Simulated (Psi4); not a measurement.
The Psi4 input:
```
memory 2 GB

molecule {
0 4
As    0.00000000    0.00000000    0.00000000
}

set {
  basis 6-311g**
  reference uks
  scf_type pk
  puream true
  d_convergence 1e-8
  dft_radial_points 99
  dft_spherical_points 590
}

energy('wb97x-v')
print_variables()
```

### Question
Predict the <S^2> from WB97X-V/6-311G** (Psi4).

### Answer
3.750

### Question
What is the computed number of basis functions (WB97X-V/6-311G**)?

### Answer
44

### Question
Predict the total energy from WB97X-V/6-311G**.

### Answer
-2235.557907 Ha

These values belong to the state on which the SCF converged, which isn't shown to be the lowest.
